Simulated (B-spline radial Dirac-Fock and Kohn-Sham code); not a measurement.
## Kohn-Sham estimates against Dirac-Fock for the levels of Pu³⁶⁺

System: the Pu³⁶⁺ ion, configuration [Kr] 4d10 4f12.

The density-functional columns are spherical, spin-unpolarised Dirac-Kohn-Sham results without Breit or QED terms: −ε is minus the orbital energy of the initial state and ΔSCF the difference of two total energies. The reference in the last column comes from multi-electron Dirac-Fock with separately optimised hole states, Breit and Lamb-shift corrections added in first order. All numbers are from a radial B-spline solver, in eV; a selection of levels is shown. The Kohn-Sham columns are given as differences from the reference. For the 1s level of heavy atoms much of the gap between ΔSCF and the reference is the Breit and QED part, -793.5 eV here; for other levels the error of the functional can be larger.

```
level  LDA −ε − DF  LDA ΔSCF − DF  Dirac-Fock
   1s        -25.6         +793.3    123050.2
   2s       -202.5          -28.5     24360.0
2p1/2       -125.1          +97.9     23517.6
2p3/2       -171.3           +3.6     19303.0
   3s       -132.2          -67.5      7154.3
3p1/2       -106.7          -37.5      6774.2
3p3/2       -108.7          -47.7      5783.9
3d3/2        -84.5          -13.7      5191.7
3d5/2        -87.8          -19.7      4995.2
   4s        -75.4          -40.4      2713.0
4p1/2        -64.5          -29.2      2539.6
4p3/2        -63.8          -31.2      2264.3
4d3/2        -48.5          -15.4      1988.6
4d5/2        -48.7          -16.3      1937.0
   4f        -33.5           +0.6      1574.6
```

Values without a named source are computed, but for edge energies of neutral atoms, which are taken from tables.
